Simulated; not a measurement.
Reaction (formal exchange of groups at a C–Sn bond): `N#[C][Sn]([C]#N)([C]#N)[C]#N` + `FCBr` → `N#CC(F)Br` + `N#[C][SnH]([C]#N)[C]#N`

Calculated with an electronic-structure code (gas phase, PBE0-D4/def2-TZVP geometries, no zero-point term in ΔE). CCSD(T)/CBS is the MP2 limit (def2-TZVPP, def2-QZVPP) plus CCSD(T) − MP2 in def2-TZVPP, frozen cores. DFT in def2-TZVPP. Elements past krypton have def2 core potentials. For Br, Sn outer-core shells are correlated without core-valence functions, which leaves a few kJ/mol of doubt a bond. Scalar relativity is left out up to krypton.

`N#[C][Sn]([C]#N)([C]#N)[C]#N`:

Cartesian coordinates in Å:
```
N -1.592 -1.742 2.196
C -1.024 -1.120 1.412
Sn 0.000 0.000 0.000
C -1.279 1.406 -0.827
N -1.988 2.188 -1.286
C 0.709 -1.252 -1.492
N 1.102 -1.948 -2.319
C 1.593 0.966 0.907
N 2.478 1.503 1.410
```

`FCBr`:

Z-matrix (Å, degrees):
```
C
F 1 1.352
Br 1 1.935 2 110.7
H 1 1.088 2 109.8 3 117.8
H 1 1.088 2 109.8 3 -117.8
```

`N#CC(F)Br`:

```xyz
6

N    -0.965   -0.653    1.846
C    -0.416   -0.298    0.902
C     0.290    0.187   -0.276
F     1.425   -0.518   -0.471
Br   -0.865    0.036   -1.825
H     0.531    1.245   -0.176
```

`N#[C][SnH]([C]#N)[C]#N`:

```xyz
8

N     3.065   -0.251   -0.196
C     1.944   -0.125    0.034
Sn   -0.071    0.114    0.511
C    -1.032   -1.653   -0.038
N    -1.574   -2.632   -0.309
C    -0.809    1.611   -0.738
N    -1.225    2.456   -1.401
H    -0.298    0.478    2.137
```

Is it downhill or uphill in electronic energy at CCSD(T)/CBS, and by how much? (Estimate.)

Computed: Uphill: ΔE = +9.2 kcal/mol.

What do these levels give: r2SCAN-D4, ωB97X-V, BLYP, PBE0, r2SCANh, LC-ωPBE? (Best estimate.)

The program gave: r2SCAN-D4 5.5, ωB97X-V 6.8, BLYP 5.9, PBE0 5.3, r2SCANh 5.6, LC-ωPBE 6.2 kcal/mol.

Largest T1 diagnostic among the species: 0.015.

At CCSD(T), def2-SVP lies −3.6 kcal/mol from the extrapolated value and def2-TZVPP −0.7 kcal/mol. From BLYP to BHLYP (50 % exact exchange), in def2-TZVPP and without D4, ΔE moves by +0.9 kcal/mol. Leaving LDA and LC-ωPBE aside and taking each functional with its dispersion term where it has one, the values, not all of them listed here, spread over 2.8 kcal/mol, from PBE-D4 to B2PLYP. LDA lies −4.1 kcal/mol from PBE without D4.

Wall-clock times of runs on species here (5 to 9 atoms): PBE-D4/def2-TZVPP single point (4 runs), 0.8 to 17 s each on 2 to 4 threads, plus one NVIDIA H100 GPU for one of the runs; r2SCAN-D4/def2-TZVPP single point (4 runs), 1.4 to 20 s each on 2 to 4 threads, plus one NVIDIA H100 GPU for one of the runs; MP2/def2-QZVPP single point (4 runs), 5.5 to 23 s each on 2 to 4 threads, plus one NVIDIA H100 GPU for one of the runs; PBE0-D4/def2-TZVP vibrational analysis (3 runs), 14 s to 2.5 min each on 2 to 4 threads. They ran on various AMD EPYC and Arm Neoverse processors (where recorded). Some hosts and some GPUs were shared with other jobs. The program was a development build.
